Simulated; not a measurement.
Pu44+, configuration [Kr] 4d10 4f4.

Method: non-relativistic Kohn-Sham, LB94 model potential, spin-polarised, spherical densities, point nucleus; open shells are filled with parallel spins first (spin-orbit coupling, left out, can overturn this in heavy ions); relativity is left out, which matters for an element this heavy; computed with a radial shooting solver on a logarithmic mesh with Libxc functionals.

Energy parts (eV):
kinetic: 703214.22
electron-nucleus: -1567976.81
Hartree: 172251.75
(The LB94 potential has no energy functional, so no total or exchange-correlation energy is given.)

Orbitals (lengths in bohr, moments of r in powers of bohr; <r^-3> diverges for s and p1/2):
orbital  occ.  eigenvalue (eV)  <r^-3>      <r^2>       <r^4>
1s up       1        -107177.7       -  0.0003450   2.995e-07
1s down     1        -107177.7       -  0.0003450   2.995e-07
2s up       1        -20246.92       -   0.005286  0.00004663
2s down     1        -20247.28       -   0.005286  0.00004663
2p up       3        -19672.15   30220   0.003876  0.00002883
2p down     3        -19672.41   30220   0.003877  0.00002883
3s up       1        -6521.894       -    0.03125    0.001435
3s down     1        -6519.541       -    0.03120    0.001430
3p up       3        -6242.194    6976    0.02844    0.001238
3p down     3        -6240.359    6987    0.02839    0.001233
3d up       5        -5719.793    1269    0.02145   0.0007818
3d down     5        -5719.050    1270    0.02141   0.0007789
4s up       1        -2856.322       -     0.1264     0.02212
4s down     1        -2848.062       -     0.1267     0.02223
4p up       3        -2725.907    2094     0.1245     0.02183
4p down     3        -2717.502    2084     0.1248     0.02194
4d up       5        -2487.264   365.1     0.1177     0.02032
4d down     5        -2478.562   363.8     0.1180     0.02044
4f up       4        -2176.357   101.9    0.09764     0.01514
4f down     0        -2168.045   102.2    0.09775     0.01521

The highest occupied level is 4f up at -2176.4 eV. The density falls to 0.001 e/bohr^3 at r = 0.94 bohr. Spin moment in Bohr magnetons: 4.

Run time: the calculation behind this took 0.32 s (wall time) on one thread (processor not recorded).
